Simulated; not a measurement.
## Nudged elastic band run: F4H5NOW

Input file:

```yaml
crystal:
  periodic: [false, false, false]
  atoms:
    - { symbol: W, position_ang: [0.003244, 0.19018, 0.089622] }
    - { symbol: O, position_ang: [-0.57983, 0.218074, 1.942907] }
    - { symbol: H, position_ang: [-1.523482, -0.027726, 2.028276] }
    - { symbol: F, position_ang: [1.379604, 0.554524, -1.189437] }
    - { symbol: F, position_ang: [-0.416565, 1.99196, -0.315373] }
    - { symbol: F, position_ang: [-1.863954, -0.070307, -0.158242] }
    - { symbol: F, position_ang: [1.135861, -1.207215, 0.704233] }
    - { symbol: H, position_ang: [-0.193115, -1.041622, -1.077222] }
    - { symbol: "N", position_ang: [1.685602, 1.300048, 1.275832] }
    - { symbol: H, position_ang: [2.615343, 0.92474, 1.046046] }
    - { symbol: H, position_ang: [1.674921, 2.306206, 1.058515] }
    - { symbol: H, position_ang: [1.506371, 1.177538, 2.282343] }
basis:
  gaussian: { orbitals: def2-SVP }
hamiltonian:
  xc: pbe
neb:
  order_check: false
  images: 5
  f_tol: 0.05
  max_iterations: 60
  final_atoms:
    - { symbol: W, position_ang: [0.23012588, 0.29609936, -0.03153182] }
    - { symbol: O, position_ang: [0.1435196, -0.35291022, 2.3308972] }
    - { symbol: H, position_ang: [-0.78671923, -0.08439532, 2.49193428] }
    - { symbol: F, position_ang: [1.83015856, -0.64794514, 0.35038468] }
    - { symbol: F, position_ang: [-0.43233797, 1.63734078, -1.18666396] }
    - { symbol: F, position_ang: [-1.48761913, 0.71950057, 0.74875212] }
    - { symbol: F, position_ang: [-0.50623813, -1.44866022, -0.12031386] }
    - { symbol: H, position_ang: [0.72736298, -0.13439635, -1.60376583] }
    - { symbol: "N", position_ang: [1.44744029, 1.74611266, 0.49986043] }
    - { symbol: H, position_ang: [2.35452757, 1.61107828, 0.95736355] }
    - { symbol: H, position_ang: [1.22918929, 2.73909892, 0.34985026] }
    - { symbol: H, position_ang: [0.67459029, 0.23547667, 2.90073296] }
  initial_path:
    images:
      - { positions_ang: [[0.003244, 0.19018, 0.089622], [-0.57983, 0.218074, 1.942907], [-1.523482, -0.027726, 2.028276], [1.379604, 0.554524, -1.189437], [-0.416565, 1.99196, -0.315373], [-1.863954, -0.070307, -0.158242], [1.135861, -1.207215, 0.704233], [-0.193115, -1.041622, -1.077222], [1.685602, 1.300048, 1.275832], [2.615343, 0.92474, 1.046046], [1.674921, 2.306206, 1.058515], [1.506371, 1.177538, 2.282343]] }
      - { positions_ang: [[0.01176107, 0.11088366, 0.06697248], [-0.41297901, 0.18821463, 2.06271305], [-1.35055661, -0.06051203, 2.22439169], [1.54530976, 0.35374747, -0.75654209], [-0.2658334, 1.92690876, -0.25041913], [-1.84901295, -0.06274216, -0.12746163], [0.76456087, -1.43555145, 0.52410808], [-0.09208755, -0.75443303, -1.28191638], [1.64431565, 1.41154073, 1.08986133], [2.53410625, 1.07751563, 1.14865933], [1.59480765, 2.4158417, 0.8363426], [1.29960827, 1.1449861, 2.15079068]] }
      - { positions_ang: [[0.02027814, 0.03158731, 0.04432295], [-0.24612801, 0.15835526, 2.18251909], [-1.17763121, -0.09329806, 2.42050737], [1.71101551, 0.15297095, -0.32364718], [-0.11510181, 1.86185752, -0.18546527], [-1.8340719, -0.05517733, -0.09668125], [0.39326075, -1.6638879, 0.34398317], [0.0089399, -0.46724406, -1.48661077], [1.6030293, 1.52303346, 0.90389066], [2.45286949, 1.23029125, 1.25127267], [1.5146943, 2.52547741, 0.61417019], [1.09284554, 1.11243419, 2.01923835]] }
      - { positions_ang: [[0.02879521, -0.04770903, 0.02167343], [-0.07927702, 0.1284959, 2.30232514], [-1.00470582, -0.12608409, 2.61662306], [1.87672127, -0.04780558, 0.10924773], [0.03562979, 1.79680628, -0.1205114], [-1.81913086, -0.04761249, -0.06590088], [0.02196062, -1.89222435, 0.16385825], [0.10996735, -0.1800551, -1.69130515], [1.56174295, 1.63452619, 0.71792], [2.37163274, 1.38306688, 1.353886], [1.43458094, 2.63511311, 0.39199779], [0.88608281, 1.07988229, 1.88768603]] }
      - { positions_ang: [[0.09590543, 0.06689376, 0.00393835], [-0.00501148, -0.03197281, 2.31184916], [-0.93204362, -0.11218783, 2.57506013], [1.86120037, -0.2478521, 0.18962671], [-0.12035946, 1.74365112, -0.47589559], [-1.70862695, 0.20809186, 0.20565012], [-0.15410563, -1.74436964, 0.06913421], [0.3157659, -0.16483551, -1.66212538], [1.52364207, 1.67172168, 0.64523347], [2.36593102, 1.45907068, 1.22171185], [1.36611706, 2.66977505, 0.37794862], [0.8155853, 0.79841375, 2.22536834]] }
      - { positions_ang: [[0.16301565, 0.18149656, -0.01379674], [0.06925406, -0.19244152, 2.32137318], [-0.85938143, -0.09829158, 2.53349721], [1.84567946, -0.44789862, 0.27000569], [-0.27634872, 1.69049595, -0.83127978], [-1.59812304, 0.46379622, 0.47720112], [-0.33017188, -1.59651493, -0.02558983], [0.52156444, -0.14961593, -1.63294561], [1.48554118, 1.70891717, 0.57254695], [2.36022929, 1.53507448, 1.0895377], [1.29765317, 2.70443698, 0.36389944], [0.7450878, 0.51694521, 2.56305065]] }
      - { positions_ang: [[0.23012588, 0.29609936, -0.03153182], [0.1435196, -0.35291022, 2.3308972], [-0.78671923, -0.08439532, 2.49193428], [1.83015856, -0.64794514, 0.35038468], [-0.43233797, 1.63734078, -1.18666396], [-1.48761913, 0.71950057, 0.74875212], [-0.50623813, -1.44866022, -0.12031386], [0.72736298, -0.13439635, -1.60376583], [1.44744029, 1.74611266, 0.49986043], [2.35452757, 1.61107828, 0.95736355], [1.22918929, 2.73909892, 0.34985026], [0.67459029, 0.23547667, 2.90073296]] }
```

Command:

```bash
$ dft run input.yaml --threads 4 --pin off --max-ram 5120MiB --backend cpu --events-out ev --progress --plain --runs-dir out
```

Output, in part (warnings, iteration lines):

```
NEB end point (image 0): max|allowed force component| = 1.005e-2 eV/Å (the criterion of neb.relax_end_points is 1.000e-2)
NEB end point (image 6): max|allowed force component| = 2.312e-2 eV/Å (the criterion of neb.relax_end_points is 1.000e-2)
NEB iter   1: max|band force component| = 9.486e0 eV/Å  barrier→ = 8.7346 eV  barrier← = 8.0360 eV  Δτ_max = 0.2000 Å  (382 SCF iters)
NEB iter   2: max|band force component| = 6.498e0 eV/Å  barrier→ = 5.1499 eV  barrier← = 4.4513 eV  Δτ_max = 0.1994 Å  (222 SCF iters)
NEB iter   3: max|band force component| = 4.229e0 eV/Å  barrier→ = 2.7240 eV  barrier← = 2.0254 eV  Δτ_max = 0.2000 Å  (211 SCF iters)
NEB iter   4: max|band force component| = 3.802e0 eV/Å  barrier→ = 1.7053 eV  barrier← = 1.0066 eV  Δτ_max = 0.1965 Å  (187 SCF iters)
NEB iter   5: max|band force component| = 1.958e0 eV/Å  barrier→ = 1.3115 eV  barrier← = 0.6128 eV  Δτ_max = 0.1845 Å  (185 SCF iters)
NEB iter   6: max|band force component| = 7.928e-1 eV/Å  barrier→ = 1.2566 eV  barrier← = 0.5580 eV  Δτ_max = 0.1957 Å  (183 SCF iters)
NEB iter   7: max|band force component| = 3.392e-1 eV/Å  barrier→ = 1.2062 eV  barrier← = 0.5076 eV  CI = image 4  Δτ_max = 0.1613 Å  (176 SCF iters)
NEB iter   8: max|band force component| = 1.168e0 eV/Å  barrier→ = 1.3465 eV  barrier← = 0.6479 eV  CI = image 4  Δτ_max = 0.0812 Å  (184 SCF iters)
NEB iter   9: max|band force component| = 5.445e-1 eV/Å  barrier→ = 1.3245 eV  barrier← = 0.6258 eV  CI = image 4  Δτ_max = 0.1515 Å  (176 SCF iters)
NEB iter  10: max|band force component| = 3.785e-1 eV/Å  barrier→ = 1.3194 eV  barrier← = 0.6207 eV  CI = image 4  Δτ_max = 0.0825 Å  (182 SCF iters)
NEB iter  11: max|band force component| = 3.072e-1 eV/Å  barrier→ = 1.3234 eV  barrier← = 0.6248 eV  CI = image 4  Δτ_max = 0.0866 Å  (173 SCF iters)
NEB iter  12: max|band force component| = 1.653e-1 eV/Å  barrier→ = 1.3263 eV  barrier← = 0.6276 eV  CI = image 4  Δτ_max = 0.0409 Å  (165 SCF iters)
NEB iter  13: max|band force component| = 1.158e-1 eV/Å  barrier→ = 1.3187 eV  barrier← = 0.6201 eV  CI = image 4  Δτ_max = 0.0432 Å  (167 SCF iters)
NEB iter  14: max|band force component| = 1.220e-1 eV/Å  barrier→ = 1.3167 eV  barrier← = 0.6181 eV  CI = image 4  Δτ_max = 0.0216 Å  (166 SCF iters)
NEB iter  15: max|band force component| = 8.779e-2 eV/Å  barrier→ = 1.3149 eV  barrier← = 0.6162 eV  CI = image 4  Δτ_max = 0.0432 Å  (167 SCF iters)
NEB iter  16: max|band force component| = 6.781e-2 eV/Å  barrier→ = 1.3107 eV  barrier← = 0.6121 eV  CI = image 4  Δτ_max = 0.0432 Å  (165 SCF iters)
NEB iter  17: max|band force component| = 6.766e-2 eV/Å  barrier→ = 1.3056 eV  barrier← = 0.6069 eV  CI = image 4  Δτ_max = 0.0215 Å  (165 SCF iters)
NEB iter  18: max|band force component| = 8.126e-2 eV/Å  barrier→ = 1.3025 eV  barrier← = 0.6038 eV  CI = image 4  Δτ_max = 0.0434 Å  (166 SCF iters)
NEB iter  19: max|band force component| = 9.431e-2 eV/Å  barrier→ = 1.2954 eV  barrier← = 0.5967 eV  CI = image 4  Δτ_max = 0.0433 Å  (165 SCF iters)
NEB iter  20: max|band force component| = 1.157e-1 eV/Å  barrier→ = 1.2867 eV  barrier← = 0.5881 eV  CI = image 4  Δτ_max = 0.0433 Å  (166 SCF iters)
NEB iter  21: max|band force component| = 1.131e-1 eV/Å  barrier→ = 1.2759 eV  barrier← = 0.5773 eV  CI = image 4  Δτ_max = 0.0432 Å  (164 SCF iters)
NEB iter  22: max|band force component| = 1.440e-1 eV/Å  barrier→ = 1.2629 eV  barrier← = 0.5643 eV  CI = image 4  Δτ_max = 0.0215 Å  (166 SCF iters)
NEB iter  23: max|band force component| = 1.812e-1 eV/Å  barrier→ = 1.2549 eV  barrier← = 0.5563 eV  CI = image 4  Δτ_max = 0.0215 Å  (168 SCF iters)
NEB iter  24: max|band force component| = 2.148e-1 eV/Å  barrier→ = 1.2502 eV  barrier← = 0.5516 eV  CI = image 4  Δτ_max = 0.0215 Å  (167 SCF iters)
NEB iter  25: max|band force component| = 2.437e-1 eV/Å  barrier→ = 1.2510 eV  barrier← = 0.5524 eV  CI = image 4  Δτ_max = 0.0430 Å  (164 SCF iters)
NEB iter  26: max|band force component| = 2.103e-1 eV/Å  barrier→ = 1.2454 eV  barrier← = 0.5467 eV  CI = image 4  Δτ_max = 0.0860 Å  (165 SCF iters)
NEB iter  27: max|band force component| = 1.559e-1 eV/Å  barrier→ = 1.2326 eV  barrier← = 0.5339 eV  CI = image 4  Δτ_max = 0.0860 Å  (177 SCF iters)
NEB iter  28: max|band force component| = 1.725e-1 eV/Å  barrier→ = 1.2198 eV  barrier← = 0.5211 eV  CI = image 4  Δτ_max = 0.0434 Å  (178 SCF iters)
NEB iter  29: max|band force component| = 3.361e-1 eV/Å  barrier→ = 1.2137 eV  barrier← = 0.5151 eV  CI = image 4  Δτ_max = 0.0215 Å  (166 SCF iters)
NEB iter  30: max|band force component| = 2.184e-1 eV/Å  barrier→ = 1.2103 eV  barrier← = 0.5116 eV  CI = image 4  Δτ_max = 0.0430 Å  (165 SCF iters)
NEB iter  31: max|band force component| = 1.720e-1 eV/Å  barrier→ = 1.2022 eV  barrier← = 0.5035 eV  CI = image 4  Δτ_max = 0.0859 Å  (163 SCF iters)
NEB iter  32: max|band force component| = 1.469e-1 eV/Å  barrier→ = 1.1883 eV  barrier← = 0.4896 eV  CI = image 4  Δτ_max = 0.0859 Å  (159 SCF iters)
NEB iter  33: max|band force component| = 1.369e-1 eV/Å  barrier→ = 1.1759 eV  barrier← = 0.4773 eV  CI = image 4  Δτ_max = 0.0862 Å  (161 SCF iters)
NEB iter  34: max|band force component| = 1.553e-1 eV/Å  barrier→ = 1.1644 eV  barrier← = 0.4658 eV  CI = image 4  Δτ_max = 0.0431 Å  (160 SCF iters)
NEB iter  35: max|band force component| = 8.965e-2 eV/Å  barrier→ = 1.1678 eV  barrier← = 0.4692 eV  CI = image 4  Δτ_max = 0.0432 Å  (163 SCF iters)
NEB iter  36: max|band force component| = 1.817e-1 eV/Å  barrier→ = 1.1684 eV  barrier← = 0.4697 eV  CI = image 4  Δτ_max = 0.0215 Å  (166 SCF iters)
NEB iter  37: max|band force component| = 1.779e-1 eV/Å  barrier→ = 1.1651 eV  barrier← = 0.4664 eV  CI = image 4  Δτ_max = 0.0431 Å  (168 SCF iters)
NEB iter  38: max|band force component| = 2.528e-1 eV/Å  barrier→ = 1.1598 eV  barrier← = 0.4612 eV  CI = image 4  Δτ_max = 0.0432 Å  (165 SCF iters)
NEB iter  39: max|band force component| = 2.099e-1 eV/Å  barrier→ = 1.1583 eV  barrier← = 0.4596 eV  CI = image 4  Δτ_max = 0.0431 Å  (164 SCF iters)
NEB iter  40: max|band force component| = 1.472e-1 eV/Å  barrier→ = 1.1550 eV  barrier← = 0.4563 eV  CI = image 4  Δτ_max = 0.0861 Å  (168 SCF iters)
NEB iter  41: max|band force component| = 2.643e0 eV/Å  barrier→ = 1.1958 eV  barrier← = 0.4972 eV  CI = image 3  Δτ_max = 0.0431 Å  (171 SCF iters)
NEB iter  42: max|band force component| = 2.251e0 eV/Å  barrier→ = 1.2165 eV  barrier← = 0.5178 eV  CI = image 3  Δτ_max = 0.0864 Å  (166 SCF iters)
NEB iter  43: max|band force component| = 1.628e0 eV/Å  barrier→ = 1.1842 eV  barrier← = 0.4856 eV  CI = image 3  Δτ_max = 0.1751 Å  (163 SCF iters)
NEB iter  44: max|band force component| = 1.166e0 eV/Å  barrier→ = 1.2021 eV  barrier← = 0.5035 eV  CI = image 4  Δτ_max = 0.1998 Å  (188 SCF iters)
NEB iter  45: max|band force component| = 1.912e0 eV/Å  barrier→ = 1.2274 eV  barrier← = 0.5287 eV  CI = image 3  Δτ_max = 0.2000 Å  (186 SCF iters)
NEB iter  46: max|band force component| = 1.087e0 eV/Å  barrier→ = 1.1844 eV  barrier← = 0.4857 eV  CI = image 4  Δτ_max = 0.1990 Å  (185 SCF iters)
NEB iter  47: max|band force component| = 1.511e0 eV/Å  barrier→ = 1.2276 eV  barrier← = 0.5289 eV  CI = image 3  Δτ_max = 0.1998 Å  (184 SCF iters)
NEB iter  48: max|band force component| = 1.087e0 eV/Å  barrier→ = 1.1667 eV  barrier← = 0.4681 eV  CI = image 4  Δτ_max = 0.2000 Å  (185 SCF iters)
NEB iter  49: max|band force component| = 2.424e0 eV/Å  barrier→ = 1.1724 eV  barrier← = 0.4738 eV  CI = image 3  Δτ_max = 0.1006 Å  (190 SCF iters)
NEB iter  50: max|band force component| = 2.178e0 eV/Å  barrier→ = 1.1990 eV  barrier← = 0.5004 eV  CI = image 4  Δτ_max = 0.1000 Å  (178 SCF iters)
NEB iter  51: max|band force component| = 1.755e-1 eV/Å  barrier→ = 1.1696 eV  barrier← = 0.4710 eV  CI = image 4  Δτ_max = 0.1419 Å  (177 SCF iters)
NEB iter  52: max|band force component| = 1.817e-1 eV/Å  barrier→ = 1.1670 eV  barrier← = 0.4684 eV  CI = image 4  Δτ_max = 0.0440 Å  (188 SCF iters)
NEB iter  53: max|band force component| = 2.942e-1 eV/Å  barrier→ = 1.1654 eV  barrier← = 0.4668 eV  CI = image 4  Δτ_max = 0.0220 Å  (165 SCF iters)
NEB iter  54: max|band force component| = 2.616e-1 eV/Å  barrier→ = 1.1634 eV  barrier← = 0.4647 eV  CI = image 4  Δτ_max = 0.0222 Å  (164 SCF iters)
NEB iter  55: max|band force component| = 1.781e-1 eV/Å  barrier→ = 1.1613 eV  barrier← = 0.4626 eV  CI = image 4  Δτ_max = 0.0223 Å  (165 SCF iters)
NEB iter  56: max|band force component| = 1.052e-1 eV/Å  barrier→ = 1.1594 eV  barrier← = 0.4607 eV  CI = image 4  Δτ_max = 0.0440 Å  (165 SCF iters)
NEB iter  57: max|band force component| = 1.404e-1 eV/Å  barrier→ = 1.1556 eV  barrier← = 0.4569 eV  CI = image 4  Δτ_max = 0.0440 Å  (162 SCF iters)
NEB iter  58: max|band force component| = 1.599e-1 eV/Å  barrier→ = 1.1522 eV  barrier← = 0.4536 eV  CI = image 4  Δτ_max = 0.0440 Å  (164 SCF iters)
NEB iter  59: max|band force component| = 1.659e-1 eV/Å  barrier→ = 1.1490 eV  barrier← = 0.4503 eV  CI = image 4  Δτ_max = 0.0443 Å  (167 SCF iters)
NEB iter  60: max|band force component| = 1.806e-1 eV/Å  barrier→ = 1.1463 eV  barrier← = 0.4477 eV  CI = image 4  Δτ_max = 0.0441 Å  (163 SCF iters)
Error: NEB band did not converge after 60 iterations: max|band force component| = 1.81e-1 eV/Å (threshold 5.0e-2); raise `neb.max_iterations` in a new run, which can start from the last band evaluated (`neb.initial_path`, with `crystal.atoms` and `neb.final_atoms` set to its first and last images), …
```

It did not converge within its limit. The band didn't meet its force threshold, so its energies are provisional: the largest band force was still 0.18 eV/Å, and over the last iterations the top stayed at 1.15 eV. Neighbouring images lie up to 1.9 Å apart, so the band is torn or far too coarse. The orbitals stay closed-shell, which can raise the energy where a bond breaks towards radicals; this wasn't checked here.

Final band (atoms are numbered from 1 in the order of the input):

| image | path coordinate (Å) | energy (eV) | N9–H12 (Å) | O2–H12 (Å) |
| --- | --- | --- | --- | --- |
| 0 | 0.00 | 0.00 | 1.03 | 2.32 |
| 1 | 1.36 | 0.11 | 1.03 | 2.41 |
| 2 | 2.71 | 0.40 | 1.07 | 1.73 |
| 3 | 4.06 | 0.94 | 2.38 | 0.98 |
| 4 | 5.43 | 1.15 | 2.59 | 0.98 |
| 5 | 7.27 | 0.93 | 2.53 | 0.98 |
| 6 | 9.13 | 0.70 | 2.94 | 0.98 |

The run took 10 min on 4 threads of Arm Neoverse V1 (shared host), peak memory 0.22 GiB.
